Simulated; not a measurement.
Results of a calculation; reference values are marked as such.
Trend from Be+ to Ra+: ionisation energy by Delta-SCF between NIST ground configurations, and size. Code: a radial shooting solver on a logarithmic mesh with Libxc functionals. Model: scalar-relativistic Kohn-Sham, PBE, spin-unpolarised, spherical densities, finite nucleus; Fermi nuclear charge, rms radius of each element as measured or else 0.836 A^(1/3) + 0.57 fm.

| species | configuration | IE (eV) | NIST (eV) | kind | -e(HOMO) (eV) | outermost | <r> outermost (bohr) |
|---|---|---|---|---|---|---|---|
| Be+ | [He] 2s1 | 17.948 | 18.211 | exp. | 13.700 (2s) | 2s | 2.29 |
| Mg+ | [Ne] 3s1 | 15.025 | 15.035 | exp. | 11.378 (3s) | 3s | 2.79 |
| Ca+ | [Ar] 4s1 | 11.820 | 11.872 | exp. | 8.966 (4s) | 4s | 3.60 |
| Sr+ | [Kr] 5s1 | 11.006 | 11.030 | exp. | 8.348 (5s) | 5s | 3.90 |
| Ba+ | [Xe] 6s1 | 9.981 | 10.004 | exp. | 7.584 (6s) | 6s | 4.33 |
| Ra+ | [Rn] 7s1 | 10.140 | 10.147 | exp. | 7.701 (7s) | 7s | 4.30 |

Reference values: NIST Atomic Spectra Database (exp. = measured, semi-emp. = semi-empirical, theory = theoretical value adopted there). Spin polarisation and multiplet splitting are left out, so open shells lie too high by an amount that depends on their filling.

Beside tabulated values, note that spin-unpolarised runs miss the spin-polarisation part of the exchange energy of open shells, and scalar-relativistic runs lack spin-orbit coupling.

Cost: 12 timed runs behind this needed 0.02 to 0.18 s of wall time each (median 0.07 s), on one thread (processor not recorded).
